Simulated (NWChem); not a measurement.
System: AlH$_{5}$SO; SMILES of its parts S.[OH][AlH2]

The following NWChem deck was run.

```
start job
memory heap 200 mb stack 900 mb global 1100 mb
geometry units angstroms noautoz
  Al     0.746798    -0.883868    -0.030954
  H      1.140538    -1.144071    -1.555036
  H      1.830581    -0.794669     1.131474
  O     -0.867394    -1.280656     0.473789
  H     -1.449791    -1.831668    -0.052010
  S      0.129457     1.672292    -0.055097
  H     -1.069863     1.180590     0.340270
  H      0.533037     1.894952     1.215346
end
basis spherical
  Al library 6-31+g*
  H library 6-31+g*
  O library 6-31+g*
  S library 6-31+g*
end
dft
  xc slater vwn_5
  iterations 150
end
tddft
  cis
  nroots 8
end
task tddft energy
```

Parts of the log:

```
             Northwest Computational Chemistry Package (NWChem) 7.3.0
             --------------------------------------------------------

 C1  symmetry detected

                             Geometry "geometry" -> ""
                             -------------------------

 Output coordinates in angstroms (scale by  1.889725989 to convert to a.u.)

  No.       Tag          Charge          X              Y              Z
 ---- ---------------- ---------- -------------- -------------- --------------
    1 Al                  13.0000     0.68216494    -0.94435648    -0.00963928
    2 H                    1.0000     1.45930090    -1.08206029    -1.39623948
    3 H                    1.0000     1.43406305    -0.87698274     1.39174964
    4 O                    8.0000    -0.97678333    -1.45635321     0.05012690
    5 H                    1.0000    -1.37198730    -2.00042811    -0.63329201
    6 S                   16.0000    -0.07831150     1.57259476    -0.05737542
    7 H                    1.0000    -1.30285674     0.99463853    -0.00343176
    8 H                    1.0000    -0.01941351     1.73077633     1.28351583

 Effective nuclear repulsion energy (a.u.)     143.0418726397

                                 NWChem DFT Module
                                 -----------------

 Summary of "ao basis" -> "ao basis" (spherical)
 ------------------------------------------------------------------------------
       Tag                 Description            Shells   Functions and Types
 ---------------- ------------------------------  ------  ---------------------
 Al                         6-31+g*                 10       22   5s4p1d
 H                          6-31+g*                  2        2   2s
 O                          6-31+g*                  8       18   4s3p1d
 S                          6-31+g*                 10       22   5s4p1d

            General Information
            -------------------
          SCF calculation type: DFT
          Wavefunction type:  closed shell.
          No. of atoms     :     8
          No. of electrons :    42
           Alpha electrons :    21
            Beta electrons :    21
          Charge           :     0
          Spin multiplicity:     1
          Use of symmetry is: off; symmetry adaption is: off
          Maximum number of iterations: 150
          AO basis - number of functions:    72
                     number of shells:    38
          Convergence on energy requested:  1.00D-06
          Convergence on density requested:  1.00D-05
          Convergence on gradient requested:  5.00D-04

              XC Information
              --------------
                        Slater Exchange Functional  1.000 local
                      VWN V Correlation Functional  1.000 local

             Grid Information
             ----------------
          Grid used for XC integration:  medium
          Radial quadrature: Mura-Knowles
          Angular quadrature: Lebedev.
          Tag              B.-S. Rad. Rad. Pts. Rad. Cut. Ang. Pts.
          ---              ---------- --------- --------- ---------
          Al                  1.25       88          13.0       590
          H                   0.35       45          12.0       434
          O                   0.60       49          12.0       434
          S                   1.00       88          13.0       590
          Grid pruning is: on
          Number of quadrature shells:   450
          Spatial weights used:  Erf1

      Superposition of Atomic Density Guess
      -------------------------------------

 Sum of atomic energies:        -716.56300530

      Non-variational initial energy
      ------------------------------

 Total energy =    -717.155253
 1-e energy   =   -1275.954381
 2-e energy   =     415.757255
 HOMO         =      -0.339515
 LUMO         =       0.016359

[...]

                                NWChem TDDFT Module
                                -------------------

            General Information
            -------------------
           No. of orbitals :     144
            Alpha orbitals :      72
             Beta orbitals :      72
        Alpha frozen cores :       0
         Beta frozen cores :       0
     Alpha frozen virtuals :       0
      Beta frozen virtuals :       0
         Spin multiplicity :       1
    Number of AO functions :      72
        Use of symmetry is : off
      Symmetry adaption is : off
         Schwarz screening :  0.10D-07

              XC Information
              --------------
                 Slater Exchange Functional   1.00 local
               VWN V Correlation Functional   1.00 local

             TDDFT Information
             -----------------
          Calculation type : Tamm-Dancoff TDDFT
         Wavefunction type : Restricted singlets & triplets
          No. of electrons :      42
           Alpha electrons :      21
            Beta electrons :      21
              No. of roots :       8
          Max subspacesize :    5600
            Max iterations :     100
               Target root :       1
           Target symmetry : none
      Symmetry restriction : off
                 Algorithm : Optimal
        Davidson threshold :  0.10D-03

    8 smallest eigenvalue differences (eV)
--------------------------------------------------------
  No. Spin  Occ  Vir  Irrep   E(Occ)    E(Vir)   E(Diff)
--------------------------------------------------------
    1    1   21   22 a        -0.235    -0.055     4.895
    2    1   21   23 a        -0.235    -0.045     5.178
    3    1   20   22 a        -0.255    -0.055     5.455
    4    1   21   24 a        -0.235    -0.028     5.642
    5    1   20   23 a        -0.255    -0.045     5.738
    6    1   19   22 a        -0.278    -0.055     6.058
    7    1   21   25 a        -0.235    -0.011     6.104
    8    1   20   24 a        -0.255    -0.028     6.203
--------------------------------------------------------

  Entering Davidson iterations
  Restricted singlet excited states

  Iter   NTrls   NConv    DeltaV     DeltaE      Time
  ----  ------  ------  ---------  ---------  ---------
    1      8       0     0.13E+00   0.10+100        4.0
    2     16       0     0.33E-01   0.14E-01        2.9
    3     24       0     0.11E-01   0.27E-02        3.2
    4     32       5     0.11E-02   0.21E-03        4.5
    5     35       7     0.40E-03   0.17E-05        3.9
    6     36       7     0.87E-03   0.17E-06        3.6
    7     37       7     0.99E-02   0.24E-02        2.4
    8     38       7     0.17E-02   0.24E-03        3.5
    9     39       7     0.12E-03   0.46E-05        2.3
   10     40       8     0.49E-04   0.20E-07        2.3
  ----  ------  ------  ---------  ---------  ---------
  Convergence criterion met

  Ground state a        -715.837739956867 a.u.

  ----------------------------------------------------------------------------
  Root   1 singlet a              0.181096599 a.u.                4.9279 eV
  ----------------------------------------------------------------------------
     Transition Moments    X -0.06864   Y -0.03697   Z -0.12689
     Dipole Oscillator Strength                    0.0026778182
     Electric Quadrupole                           0.0000000105
     Magnetic Dipole                               0.0000007951
     Total Oscillator Strength                     0.0026786239

     Occ.   21  a   ---  Virt.   22  a        0.99749
  ----------------------------------------------------------------------------
  Root   2 singlet a              0.191133620 a.u.                5.2010 eV
  ----------------------------------------------------------------------------
     Transition Moments    X -0.00793   Y  0.15735   Z  0.05863
     Dipole Oscillator Strength                    0.0036007582
     Electric Quadrupole                           0.0000000066
     Magnetic Dipole                               0.0000001220
     Total Oscillator Strength                     0.0036008868

     Occ.   20  a   ---  Virt.   23  a       -0.06271
     Occ.   21  a   ---  Virt.   23  a        0.99653
  ----------------------------------------------------------------------------
  Root   3 singlet a              0.203223315 a.u.                5.5300 eV
  ----------------------------------------------------------------------------
     Transition Moments    X  0.15389   Y -0.27786   Z  0.02526
     Dipole Oscillator Strength                    0.0137551437
     Electric Quadrupole                           0.0000000178
     Magnetic Dipole                               0.0000002319
     Total Oscillator Strength                     0.0137553934

     Occ.   18  a   ---  Virt.   22  a       -0.06253
     Occ.   20  a   ---  Virt.   22  a        0.98775
     Occ.   20  a   ---  Virt.   23  a        0.11268
     Occ.   21  a   ---  Virt.   24  a       -0.05171
  ----------------------------------------------------------------------------
  Root   4 singlet a              0.211390748 a.u.                5.7522 eV
  ----------------------------------------------------------------------------
     Transition Moments    X  0.01772   Y -0.03493   Z -0.00943
     Dipole Oscillator Strength                    0.0002287170
     Electric Quadrupole                           0.0000001206
     Magnetic Dipole                               0.0000021380
     Total Oscillator Strength                     0.0002309756

[...]
```

Level: LDA (Slater exchange, VWN5)/6-31+G* (spherical d), TDA. Coordinates come from a PBE0/def2-SVP optimisation.
